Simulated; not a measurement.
Reactions of CH3BCl2O, SMILES `OB(Cl)CCl`.

Isolated molecules relaxed with PBE0-D4/def2-TZVP; ΔE leaves out vibrations. CCSD(T)/CBS is the MP2 limit (def2-TZVPP, def2-QZVPP) plus CCSD(T) − MP2 in def2-TZVPP, frozen cores. This one scheme is used for every species. Functionals use def2-TZVPP. One conformer a species, not always the lowest. Close contacts that the SMILES don't draw, and that count in the energies: Cl···Al 2.50 Å in `[CH3][Al]([CH3])[CH2]Cl`.

```json
{"reaction": "`OB(Cl)CCl` + `COC` → `COCCCl` + `OBCl`", "B2PLYP (kJ/mol)": "37", "ωB97M-V (kJ/mol)": "39", "CCSD/CBS(def2) (kJ/mol)": "35", "CCSD(T)/CBS(def2) (kJ/mol)": "36"}
{"reaction": "`OB(Cl)CCl` + H₂S → `OB(S)Cl` + `CCl`", "B2PLYP (kJ/mol)": "-53", "ωB97M-V (kJ/mol)": "-48", "CCSD/CBS(def2) (kJ/mol)": "-49", "CCSD(T)/CBS(def2) (kJ/mol)": "-49"}
{"reaction": "`OB(Cl)CCl` + `[CH3][AlH][CH3]` → `[CH3][Al]([CH3])[CH2]Cl` + `OBCl`", "B2PLYP (kJ/mol)": "-3", "ωB97M-V (kJ/mol)": "-4", "CCSD/CBS(def2) (kJ/mol)": "-3", "CCSD(T)/CBS(def2) (kJ/mol)": "-5"}
{"reaction": "`OB(Cl)CCl` + CH₃SH → `CSB(O)Cl` + `CCl`", "B2PLYP (kJ/mol)": "-58", "ωB97M-V (kJ/mol)": "-54", "CCSD/CBS(def2) (kJ/mol)": "-56", "CCSD(T)/CBS(def2) (kJ/mol)": "-57"}
{"reaction": "`OB(Cl)CCl` + `O=C/C=C\\O` → `O[B-]1(Cl)OC=CC=[O+]1` + `CCl`", "B2PLYP (kJ/mol)": "-103", "ωB97M-V (kJ/mol)": "-110", "CCSD/CBS(def2) (kJ/mol)": "-110", "CCSD(T)/CBS(def2) (kJ/mol)": "-108"}
```

Largest T1 diagnostic: 0.018, for `O=C/C=C\O`.

Wall times of runs on species here (3 to 13 atoms): PBE0-D4/def2-TZVPP single point (13 runs), 0.25 to 5.5 s each; PBE0-D4/def2-TZVP vibrational analysis (10 runs), 2.9 s to 3.5 min each. They ran on 2 to 8 threads of various AMD EPYC, Arm Neoverse and Intel Xeon processors (where recorded). Some hosts were shared, so the times are rough. The program was a development build.
